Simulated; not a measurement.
All-electron atom: Zr4+ in [Kr] (the NIST ground configuration).

All-electron calculation, Dirac Kohn-Sham, PBEsol, spin-unpolarised, spherical densities, point nucleus. Program: a radial shooting solver on a logarithmic mesh with Libxc functionals.

Energy parts (eV):
| part | energy |
|---|---|
| total | -97800.011 |
| kinetic | 101066.692 |
| electron-nucleus | -234553.399 |
| Hartree | 38702.545 |
| exchange-correlation | -3015.848 |

Orbitals (lengths in bohr, moments of r in powers of bohr; <r^-3> diverges for s and p1/2; r(max) is where P^2 peaks):
orbital  occ.  eigenvalue (eV)      <r>  <r^-3>   r(max)
1s1/2       2        -17848.44  0.03708       -  0.02415
2s1/2       2        -2510.087   0.1624       -   0.1371
2p1/2       2        -2301.793   0.1387       -   0.1070
2p3/2       4        -2216.028   0.1431    2033   0.1106
3s1/2       2        -446.8527   0.4585       -   0.4085
3p1/2       2        -369.3481   0.4550       -   0.3963
3p3/2       4        -355.6711   0.4655   328.1   0.4054
3d3/2       4        -218.9534   0.4501   46.54   0.3454
3d5/2       6        -216.4512   0.4536   44.57   0.3481
4s1/2       2         -95.5136    1.189       -    1.070
4p1/2       2         -74.0789    1.297       -    1.147
4p3/2       4         -72.1460    1.323   46.61    1.171
4d3/2       0         -40.5062    1.697   4.226    1.435
4d5/2       0         -40.2837    1.706   4.054    1.444
5s1/2       0         -33.1077    2.699       -    2.544

The highest occupied level is 4p3/2 at -72.146 eV. Summed over all electrons, <r^2> = 19.65 bohr^2, which gives a Langevin (diamagnetic) susceptibility term of -15.6 x 10^-6 cm^3/mol. For comparison, the ionisation energy in NIST's Atomic Spectra Database is 80.35 eV (semi-empirical). In exact Kohn-Sham theory the highest level is minus the ionisation energy, but local and semilocal functionals leave it too shallow, through self-interaction and a potential that decays too fast; potentials with the right tail come closer. The density falls to 0.001 e/bohr^3 at r = 2.89 bohr.

The run behind this took 0.13 s on one thread (processor not recorded).
